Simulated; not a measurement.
Species: Pa V. Configuration: [Rn] 5f1 (the NIST ground configuration). Calculated with a radial shooting solver on a logarithmic mesh with Libxc functionals: scalar-relativistic Kohn-Sham, r2SCAN, spin-polarised, spherical densities, finite nucleus; open shells are filled with parallel spins first (spin-orbit coupling, left out, can overturn this in heavy ions); meta-GGA in the generalised Kohn-Sham scheme; Fermi nuclear charge, rms radius 5.6995 fm.

Unscreened Slater integrals over Kohn-Sham orbitals (hartree). They are taken over the spin-up orbitals.

F0(5f,5f): 0.65765
F2(5f,5f): 0.32937
F4(5f,5f): 0.21468
F6(5f,5f): 0.15730
F0(5f,6p): 0.55986
F2(5f,6p): 0.26349
G2(5f,6p): 0.18687
G4(5f,6p): 0.13753
F0(5f,6s): 0.62433
G3(5f,6s): 0.21094
F0(5f,5d): 0.77591
F2(5f,5d): 0.36106
F4(5f,5d): 0.22971
G1(5f,5d): 0.42059
G3(5f,5d): 0.25888
G5(5f,5d): 0.18432
F0(6p,6p): 0.51013
F2(6p,6p): 0.28143
F0(6p,6s): 0.54932
G1(6p,6s): 0.34999
F0(6p,5d): 0.61682
F2(6p,5d): 0.21278
G1(6p,5d): 0.065139
G3(6p,5d): 0.062205
F0(6s,6s): 0.60487
F0(6s,5d): 0.70973
G2(6s,5d): 0.12482
F0(5d,5d): 0.99499
F2(5d,5d): 0.52801
F4(5d,5d): 0.35942

Derived for the open shells (J is the average intra-shell exchange parameter used in DFT+U). 5f: F4/F2 = 0.652, F6/F2 = 0.478, J = (286 F2 + 195 F4 + 250 F6)/6435 = 0.02726 hartree.

Run time: the calculation behind this needed 0.29 s (wall time) on one thread (processor not recorded).
